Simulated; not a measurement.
The numbers below are computed, except where a source is named.
All-electron atom: the protactinium ion Pa+ in [Rn] 5f2 7s2. Level of theory: scalar-relativistic Kohn-Sham, BLYP, spin-polarised, spherical densities, point nucleus; open shells are filled with parallel spins first (spin-orbit coupling, left out, can overturn this in heavy ions) (a radial shooting solver on a logarithmic mesh with Libxc functionals).

Normalised radial functions P(r) = r R(r), r in bohr:

r,6s up
0.001036,0.0655
0.001216,0.0723
0.001427,0.0794
0.001674,0.0869
0.001949,0.0942
0.002288,0.1019
0.002684,0.1093
0.00315,0.1161
0.003697,0.1219
0.004338,0.1261
0.00505,0.1278
0.005927,0.1267
0.006955,0.1214
0.008162,0.1111
0.009578,0.0947
0.01115,0.0727
0.01309,0.0425
0.01536,0.0051
0.01802,-0.0380
0.02115,-0.0844
0.02462,-0.1274
0.02889,-0.1656
0.0339,-0.1889
0.03978,-0.1888
0.04669,-0.1582
0.05435,-0.0980
0.06378,-0.0054
0.07485,0.1035
0.08784,0.2042
0.1031,0.2648
0.121,0.2551
0.1408,0.1662
0.1653,0.0006
0.1939,-0.1929
0.2276,-0.3412
0.2671,-0.3706
0.3109,-0.2531
0.3648,0.0002
0.4282,0.2970
0.5024,0.5112
0.5896,0.5346
0.6864,0.3443
0.8055,-0.0290
0.9453,-0.4583
1.109,-0.8057
1.302,-0.9780
1.515,-0.9613
1.778,-0.7989
2.087,-0.5684
2.449,-0.3473
2.874,-0.1814
3.373,-0.0800
3.926,-0.0309
4.608,-0.0092
5.407,-0.0022
6.345,-0.0004
7.446,0.0000
8.669,0.0000
10.17,0.0000
11.94,0.0000

6s up: eigenvalue -53.226 eV, 5 radial nodes at r = 0.0157, 0.0643, 0.165, 0.365, 0.797 bohr, <r> = 1.50 bohr, 90 % of the charge inside 2.13 bohr.

The run behind this took 0.52 s of wall time on one thread (processor not recorded).
